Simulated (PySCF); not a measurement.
Isomers of C6H10N2.

All values: PBE0/def2-SVPD (PySCF) at GFN2-xTB geometries, gas phase, one conformer each. Core orbitals are frozen in the response; Δα² is half the sum of the squared differences of the principal polarisabilities.

Question: Rank by HOMO–LUMO gap, lowest first.
A. `[CH3:1][CH2:2][c:3]1[cH:4][cH:5][n:6]([CH3:7])[n:8]1` with C1–C2–C3–C4 80°
B. `[CH3:1][C:2]#[C:3][C@H:4]([NH2:5])/[CH:6]=[N:7]/[CH3:8]` with C3–C4–N5–H -57° and -173°, C3–C4–C6–N7 123°
C. `Cc1n(cnc1C)C`
D. `[CH3:1][CH2:2][c:3]1[cH:4][n:5][n:6]([CH3:7])[cH:8]1` with C1–C2–C3–C4 87°

Answer: C (6.42 eV), B (6.78 eV), D (7.19 eV), A (7.38 eV).

Question: Rank by dipole moment, highest first.
A. `CC1=C(C)N(C)C=N1`
B. `[H]/[N:1]=[CH:2]\[C@@H:3]1[CH2:4][CH:5]=[N:6][CH2:7][CH2:8]1` with N1–C2–C3–C4 122°, C2–C3–C4–C5 -171°, C3–C4–C5–N6 17°, C5–N6–C7–C8 14°, N6–C7–C8–C3 -45°
C. `[CH3:1][CH2:2][c:3]1[cH:4][cH:5][n:6]([CH3:7])[n:8]1` with C1–C2–C3–C4 80°
D. `[CH3:1][CH2:2][c:3]1[cH:4][n:5][n:6]([CH3:7])[cH:8]1` with C1–C2–C3–C4 87°

Answer: A (3.97 D), D (2.28 D), C (2.03 D), B (0.80 D).

All values together:

```csv
SMILES,μ (D),HOMO (eV),LUMO (eV),α (Å³),Δα (Å³)
[H]/N=C(\C#N)CCCC,2.24,-8.44,-1.95,12.42,4.07
CC#C[C@H](N)/C=N/C,2.16,-6.92,-0.14,13.48,6.81
[H]/N=C\[C@@H]1CC=NCC1,0.80,-6.99,-0.26,12.06,4.03
Cc1ncn(C)c1C,3.97,-5.98,0.44,12.41,5.76
CCc1ccn(C)n1,2.03,-6.82,0.56,12.54,5.70
CCc1cnn(C)c1,2.28,-6.73,0.46,12.49,5.71
```

Conformers: `[H]/[N:6]=[C:5](/[CH2:4][CH2:3][CH2:2][CH3:1])[C:7]#[N:8]` with C1–C2–C3–C4 179°, C2–C3–C4–C5 177°, C3–C4–C5–N6 118°; `[CH3:1][C:2]#[C:3][C@H:4]([NH2:5])/[CH:6]=[N:7]/[CH3:8]` with C3–C4–N5–H -57° and -173°, C3–C4–C6–N7 123°; `[H]/[N:1]=[CH:2]\[C@@H:3]1[CH2:4][CH:5]=[N:6][CH2:7][CH2:8]1` with N1–C2–C3–C4 122°, C2–C3–C4–C5 -171°, C3–C4–C5–N6 17°, C5–N6–C7–C8 14°, N6–C7–C8–C3 -45°; `[CH3:1][CH2:2][c:3]1[cH:4][cH:5][n:6]([CH3:7])[n:8]1` with C1–C2–C3–C4 80°; `[CH3:1][CH2:2][c:3]1[cH:4][n:5][n:6]([CH3:7])[cH:8]1` with C1–C2–C3–C4 87°.

Time and hardware: 6 timed runs behind this (TDDFT PBE0/def2-SVPD; inputs of 18 atoms) needed 30 to 78 s of wall time each (median 41 s), on one thread of various AMD EPYC, Arm Neoverse and Intel Xeon processors. The hosts were shared with other jobs, which can slow a run.
